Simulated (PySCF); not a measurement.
# Vertical ionisation of several complexes

Computed with PySCF 2.14.0, B3LYP, def2-SVP on the ligands and scalar-relativistic core potentials on the metal (def2; Stuttgart 1997 for actinides; CRENBL for Ra), no spin-orbit coupling, vacuum. One electron is taken off at the relaxed geometry; the lower of the one or two spin states computed is given. Charges are Mulliken's.

```tsv
compound	state	point group	M–first ligand (Å)	ionisation energy (eV)	−ε(HOMO) (eV)	state after	change of charge on M (e)	spin on M after (e)
[PbBr3]−	singlet	C3v	2.788	4.51	2.57	doublet	0.18	0.07
[OsO3Cl3]−	singlet	Cs	1.730	5.54	3.39	doublet	0.03	0.02
[ReO3F2]−	singlet	Cs	1.725	5.94	3.49	doublet	0.20	-0.29
[Tl(OCH3)2]−	singlet	C2	2.278	2.96	1.03	doublet	0.27	-0.06
```

What follows for compound [AuI2]−, state singlet, point group D∞h, M–first ligand (Å) 2.649?

ionisation energy (eV): 4.15, −ε(HOMO) (eV): 2.15, state after: doublet, change of charge on M (e): 0.19, spin on M after (e): 0.11.

One start shape was tried for each compound. Distances are means of the shortest metal–ligand contacts. Open shells may have lower solutions than those found. Where the spin on M lies well between 0 and 1 the hole is shared, which such functionals overdo.

Cost: 16 timed runs behind this (inputs of 3 to 11 atoms) took 1.9 s to 3.5 min of wall time each (median 26 s), on 2 threads of various Arm Neoverse and Intel Xeon processors. The hosts were shared with other jobs, which can slow a run.
